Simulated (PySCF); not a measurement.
Highest occupied level (eV) of eight silicon and germanium compounds: PBE beside ωB97X, computed with PySCF for isolated molecules in the bases named; differences from unrounded values. The eight are the first of their class met in an unordered collection, after screening for sound electronic states; none was chosen by its value. Each molecule has one DFT geometry for both levels.

| molecule | basis | ωB97X | PBE | difference |
|---|---|---|---|---|
| GeH₇NSi₂, SMILES [NH]1[SiH2][SiH2][GeH2]1 | def2-TZVP | -9.52 | -5.89 | 3.63 |
| C3H10OSi2, SMILES CC(=O)[SiH2]C[SiH3] | def2-TZVP | -9.26 | -5.48 | 3.78 |
| C4H11FSi, SMILES [C@H](CCC)(F)[SiH3] | def2-TZVP | -10.61 | -6.81 | 3.80 |
| C2H9ClOSi2, SMILES C[Si@@H](Cl)[C@@H](O)[SiH3] | def2-TZVP | -10.10 | -6.24 | 3.87 |
| C3H6F2Si, SMILES C/C(F)=C/[SiH2]F | def2-TZVP | -9.98 | -6.44 | 3.54 |
| Si(Cl)(OH)2(OMe) (CH5ClO3Si), SMILES CO[Si](O)(O)Cl | def2-TZVP | -11.13 | -7.04 | 4.09 |
| FGeH₇Si₂, SMILES F[SiH2][SiH2][GeH3] | def2-TZVP | -10.32 | -6.99 | 3.33 |
| CH5F3Si2, SMILES F[SiH]([Si@H](C)F)F | def2-TZVP | -10.78 | -7.14 | 3.64 |

PBE lies below ωB97X in 0 and above it in 8 of the eight; the mean signed difference is 3.71 and the largest 4.09 eV.
